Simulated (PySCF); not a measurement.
# Name the molecule from its bond curve

A diatomic of charge 0 contains Ac. Its quintet curve at B97-3 in a double-zeta basis (spin-free X2C with a Gaussian nucleus, PySCF), in eV from the separated fragments:

R (Å), E (eV) and a bar:
```
    2.111     -1.052 #########################
    2.209     -1.537 ###########
    2.308     -1.814 ####
    2.381     -1.915 #
    2.455     -1.945 
    2.529     -1.919 #
    2.627     -1.816 ####
    2.750     -1.615 #########
    2.897     -1.312 ##################
    3.093     -0.873 ##############################
```

The fit gives ωe = 520 cm⁻¹ and the rotational constant Bₑ = 0.2665 cm⁻¹.

Which atom is the partner?

The minimum lies at 2.454 Å, so the reduced mass is 16.8576 u Å² cm⁻¹/(Bₑ·Re²) = 10.50 u. With Ac at 227.03 u the partner weighs about 11.0 u: B. The molecule is AcB.

These are scalar-relativistic numbers at best; spin–orbit coupling would shift them, the dissociation energy most. The state is the lowest single determinant that the PBE0 search found; with open d or f shells the true ground state can be another one.
